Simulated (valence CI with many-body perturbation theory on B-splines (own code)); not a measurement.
Results of a calculation; reference values are marked as such.
Hs59+: what each term of the Hamiltonian does

Method: relativistic CI+MBPT: three valence electrons over a frozen Dirac-Fock core [Kr] 4d10, radial functions for each j: 8 s, 8 p, 9 d, 9 f, 6 g, 3 h, 2 i, with the one-electron correlation potential Σ1 (screened to all orders), the two-electron term Σ2, the three-electron term Σ3, Breit, model QED; selected single and double excitations, second order for the rest, scaled by the run's own slope (own B-spline code, finite nucleus).

No measured spectrum was set against this ion. As an estimate, large intervals hold to a few tenths of a per cent, small ones and those within an open d or f shell to about a per cent. Core correlation moves these levels by up to 11000 cm⁻¹, and in measured spectra 5 to 20 % of such shifts remained as error; rates that hang on mixing are uncertain with them. Only levels of the ground parity were solved; by the run's estimate the other parity begins above the list, which can be wrong where configurations are misplaced. The start configuration was taken from a lighter ion of the sequence.

Each rung adds one term. CI alone is the Dirac-Coulomb CI over the frozen core; QED comes last and gives the full result, which names the levels. Energies are above (4f5/2^3) J=9/2 on the same rung, in cm⁻¹.

Levels are named by their leading jj configuration (3d3/2^4 stands for four electrons in 3d with j = 3/2), which in mixed levels can hold well under half, so a name can repeat and another be missing. Letters in brackets count levels of one name in rising energy.

```tsv
Level	CI alone
(4f5/2^3) J=3/2	77116
(4f5/2^3) J=5/2	128410
(4f5/2^2 4f7/2) J=11/2 [a]	280579
(4f5/2^2 4f7/2) J=9/2 [a]	319811
(4f5/2^2 4f7/2) J=13/2	354436
(4f5/2^2 4f7/2) J=5/2 [a]	349311
(4f5/2^2 4f7/2) J=3/2 [a]	350575
(4f5/2^2 4f7/2) J=7/2 [a]	354273
(4f5/2^2 4f7/2) J=15/2	393842
(4f5/2^2 4f7/2) J=7/2 [b]	390907
(4f5/2^2 4f7/2) J=5/2 [b]	411369
(4f5/2^2 4f7/2) J=1/2	412386
(4f5/2^2 4f7/2) J=3/2 [b]	412978
(4f5/2^2 4f7/2) J=11/2 [b]	420859
(4f5/2^2 4f7/2) J=9/2 [b]	453097
(4f5/2^2 4f7/2) J=7/2 [c]	571523
```

What do these energies become with core correlation, Breit and QED?

(4f5/2^3) J=3/2 77219 (+103); (4f5/2^3) J=5/2 128061 (-350); (4f5/2^2 4f7/2) J=11/2 [a] 277171 (-3408); (4f5/2^2 4f7/2) J=9/2 [a] 315841 (-3970); (4f5/2^2 4f7/2) J=13/2 345192 (-9244); (4f5/2^2 4f7/2) J=5/2 [a] 346638 (-2673); (4f5/2^2 4f7/2) J=3/2 [a] 349644 (-931); (4f5/2^2 4f7/2) J=7/2 [a] 350044 (-4229); (4f5/2^2 4f7/2) J=15/2 380014 (-13827); (4f5/2^2 4f7/2) J=7/2 [b] 387016 (-3891); (4f5/2^2 4f7/2) J=5/2 [b] 407351 (-4018); (4f5/2^2 4f7/2) J=1/2 407748 (-4638); (4f5/2^2 4f7/2) J=3/2 [b] 408625 (-4353); (4f5/2^2 4f7/2) J=11/2 [b] 410684 (-10174); (4f5/2^2 4f7/2) J=9/2 [b] 442320 (-10777); (4f5/2^2 4f7/2) J=7/2 [c] 561934 (-9589).

How does the ionisation energy move along the ladder, and which term matters most?

CI alone 3672.6, + Σ1 3676.7, + Σ2 3684.5, + Σ3 3684.6, + Breit 3682.7, + QED 3683.0 eV. The largest step is Σ2, 7.9 eV.

The run behind this took 91 s of wall time on one thread of Intel Xeon at 2.3 GHz. The host was shared, so the time is rough.
